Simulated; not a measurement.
Task: Species: Ac. Configuration: [Rn] 6d1 7s2. All-electron calculation, scalar-relativistic Kohn-Sham, LDA (Slater exchange, VWN5 correlation), spin-polarised, spherical densities, finite nucleus; open shells are filled with parallel spins first (spin-orbit coupling, left out, can overturn this in heavy ions); Fermi nuclear charge, rms radius 5.6697 fm; hard spherical wall at 20 bohr. Program: a radial shooting solver on a logarithmic mesh with Libxc functionals. Some entries of the table are withheld. Estimate them.

orbital  occ.  eigenvalue (eV)  <r> (bohr)
1s down     1        -106909.4     0.01434
1s up       1        -106909.4     0.01434
2s up       1        -19740.27     0.06025
2s down     1        -19740.26     0.06025
2p up       3        -16594.79     0.05564
2p down     3        -16594.78     0.05564
3s up       1        -4922.552      0.1554
3s down     1        -4922.547      0.1554
3p up       3        -4041.210      0.1588
3p down     3        -4041.205      0.1588
3d up       5        -3233.312      0.1443
3d down     5        -3233.304      0.1443
4s up       1        -1222.134      0.3380
4s down     1        -1222.125      0.3380
4p up       3        -933.6382      0.3628
4p down     3        -933.6293      0.3628
4d up       5        -629.0352      0.3775
4d down     5        -629.0248      0.3775
4f up       7        -301.0855      0.3788
4f down     7        -301.0743      0.3788
5s up       1        -262.5397      0.7139
5s down     1        -262.5105      0.7139
5p up       3        -175.1262      0.8045
5p down     3        -175.0975      0.8045
5d up       5         -80.1965      0.9612
5d down     5         -80.1643      0.9610
6s up       1         -40.8235       1.599
6s down     1         -40.6751       1.596
6p up       3         -20.3679       1.978
6p down     3         -20.1035       1.971
7s up       1              (1)       4.274
7s down     1              (2)       4.349
6d up       1          -2.5397       3.506
6d down     0          -2.1668       3.579
7p up       0              (3)       6.103
7p down     0              (4)       6.307
7d up       0           0.6352       11.16
7d down     0           0.6653       11.29

Result: 
(1) 7s up eigenvalue (eV): -4.2244
(2) 7s down eigenvalue (eV): -3.8934
(3) 7p up eigenvalue (eV): -1.3232
(4) 7p down eigenvalue (eV): -1.1545

The calculation behind this needed 0.29 s of wall time on one thread (processor not recorded).
